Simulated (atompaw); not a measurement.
# Plane-wave convergence, PAW (atompaw) potential for actinium (Ac)

```
Element                 : Ac
Generator               : atompaw 4.2.0.5
Type                    : PAW
Functional              : LDA (PW92)
Relativity              : scalar-relativistic
Frozen core             : [Xe] 4f14 5d10
Valence charge          : 11
Reference configuration : 6s2 6p6 6d1 7s2 7p0
Partial waves           : 6s (bound): rc 2.05 bohr; 7s (bound): rc 3.00 bohr; 6p (bound): rc 3.00 bohr; 7p (bound, empty): rc 3.00 bohr; 6d (bound): rc 3.00 bohr; 6d channel at 1.3 Ry: rc 3.00 bohr; 5f channel at -0.1 Ry: rc 3.00 bohr
Local potential         : ultrasoft scheme with l = 4 at 0 Ry, radius 2.00 bohr
Core correction         : smooth core density matched at 1.90 bohr
Augmentation charge     : sinc compensation charge, radius 2.60 bohr; PAW radius 3.00 bohr; waves and projectors: custom polynom2 7 10 vanderbiltortho
```

The pseudo-atom Hamiltonian at the reference potential is diagonalised in spherical Bessel functions j_l(qr) that vanish at 20 bohr, with q² up to the cutoff. All-electron valence levels (Ry): 6s -3.0009, 7s -0.3003, 6p -1.4884, 7p -0.0919, 6d -0.1744.

Task: How do the lowest levels (Ry) of each channel move with the cutoff, and are there ghosts?

Result:

```
cutoff (Ry)     s #1     s #2     p #1     p #2    p #3     d #1    d #2     f #1  Σ f·Δε (mRy)
          8  -3.0003  -0.2997  -1.4750  -0.0903  0.0512  -0.1668  0.0482   0.0244          90.8
         10  -3.0004  -0.2999  -1.4837  -0.0913  0.0509  -0.1714  0.0477   0.0239          33.2
         12  -3.0006  -0.2999  -1.4851  -0.0915  0.0508  -0.1733  0.0475   0.0190          22.7
         15  -3.0008  -0.3001  -1.4859  -0.0916  0.0508  -0.1736  0.0475   0.0058          16.7
         18  -3.0009  -0.3002  -1.4872  -0.0917  0.0507  -0.1738  0.0474   0.0024           8.3
         21  -3.0009  -0.3002  -1.4876  -0.0918  0.0507  -0.1741  0.0474   0.0022           5.3
         30  -3.0009  -0.3003  -1.4882  -0.0918  0.0507  -0.1743  0.0474   0.0011           1.7
         35  -3.0009  -0.3003  -1.4882  -0.0918  0.0507  -0.1744  0.0474   0.0008           1.4
         40  -3.0009  -0.3003  -1.4883  -0.0918  0.0507  -0.1744  0.0474   0.0003           1.0
         45  -3.0009  -0.3003  -1.4884  -0.0918  0.0507  -0.1744  0.0474   0.0002           0.5
         50  -3.0009  -0.3003  -1.4884  -0.0918  0.0507  -0.1744  0.0474   0.0002           0.5
        400  -3.0009  -0.3003  -1.4884  -0.0919  0.0507  -0.1744  0.0474  -0.0001           0.0
```

Result: ghost state, extra bound levels that the all-electron valence spectrum of the same l lacks: s at -3.3 eV (a true bound ghost makes a file unfit for plane-wave use); 10 mRy is reached at 18 Ry and 1 mRy at 40 Ry.

Cost: the atompaw run behind this needed 9.9 s of wall time on one thread (processor not recorded).
